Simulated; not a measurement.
Np9+, configuration [Hg] 6p3 7p1 (not the ground configuration). All-electron calculation, Dirac Kohn-Sham, AM05, spin-unpolarised, spherical densities, point nucleus; open shells fill j = l - 1/2 first. Program: a radial shooting solver on a logarithmic mesh with Libxc functionals.

Radial electron density D(r) = 4 pi r^2 rho(r):

```
   r/bohr * D(r) (the largest magnitude, 180, reaches the edge; | marks zero)
 0.001151 |        *
  0.00134 |          *
  0.00156 |            *
 0.001816 |               *
 0.002114 |                 *
 0.002461 |                     *
 0.002865 |                        *
 0.003336 |                            *
 0.003883 |                               *
 0.004521 |                                   *
 0.005263 |                                      *
 0.006078 |                                         *
 0.007075 |                                          *
 0.008237 |                                           *
 0.009589 |                                           *
  0.01116 |                                          *
    0.013 |                                        *
  0.01513 |                                       *
  0.01761 |                                      *
   0.0205 |                                       *
  0.02387 |                                         *
  0.02779 |                                              *
  0.03235 |                                                  *
  0.03766 |                                                      *
  0.04384 |                                                      *
  0.05104 |                                                   *
  0.05942 |                                               *
  0.06917 |                                            *
  0.08053 |                                             *
  0.09375 |                                                *
   0.1091 |                                                    *
   0.1271 |                                                   *
   0.1479 |                                             *
   0.1722 |                                    *
   0.2005 |                                *
   0.2334 |                                  *
   0.2717 |                                     *
   0.3163 |                                    *
   0.3682 |                             *
   0.4286 |                    *
    0.499 |              *
   0.5809 |            *
   0.6763 |           *
    0.781 |         *
   0.9093 |      *
    1.059 |    *
    1.232 |  *
    1.435 | *
     1.67 |*
    1.944 |*
    2.263 *
    2.635 *
    3.068 *
    3.571 *
    4.157 *
     4.84 *
    5.634 *
```

D(r) has 4 maxima, at r = 0.00864, 0.0415, 0.115, 0.287 bohr, and minima at 0.0178, 0.0732, 0.205 bohr, inside which lie 2.07, 10.91, 30.17 electrons.

The calculation behind this took 0.2 s of wall time on one thread of Arm Neoverse V2. The host was shared, so the time is rough.
